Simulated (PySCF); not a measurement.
## Relatives of chlorobenzene: ionisation energy (adiabatic, 0 K with zero-point energy, eV)

Computed at ωB97X-D3(BJ)/ma-def2-TZVP // PBE0-D3(BJ)/def2-SVP with PySCF (density fitting, grid level 2). The prefix ma- adds one diffuse s and one diffuse p function on all atoms but H. ωB97X-D3(BJ) is ωB97X-V with D3(BJ) in place of VV10. Zero-point energies come from unscaled PBE0-D3(BJ)/def2-SVP harmonic frequencies.

Starting point: chlorobenzene, `Clc1ccccc1` (C6H5Cl), 8.95.

| molecule | value | change |
| --- | --- | --- |
| benzenethiol, `Sc1ccccc1` (C6H6S) | 8.25 | -0.70 |
| styrene, `C=Cc1ccccc1` (C8H8) | 8.29 | -0.67 |
| 2-fluorophenol, `Oc1ccccc1F` (C6H5FO) | 8.47 | -0.48 |
| 3-chlorophenol, `Oc1cccc(Cl)c1` (C6H5ClO) | 8.55 | -0.40 |
| `FCc1ccccc1` (C7H7F) | 8.94 | -0.01 |

Gas phase, one low conformer a species, no spin-orbit coupling; the best conformer of a species may have been missed, which can turn small differences round.

Task: How does the value change on going from the starting point to phenol, `Oc1ccccc1` (C6H6O)?

Result: It falls by 0.60 to 8.35.

Differences come from unrounded values, so a last digit can differ from that of the printed terms.

Run times: 7 timed runs behind this (inputs of 12 to 16 atoms) took 19 to 42 min of wall time each (median 24 min), on one thread of various Arm Neoverse and Intel Xeon processors. The hosts were shared, so the times are rough.
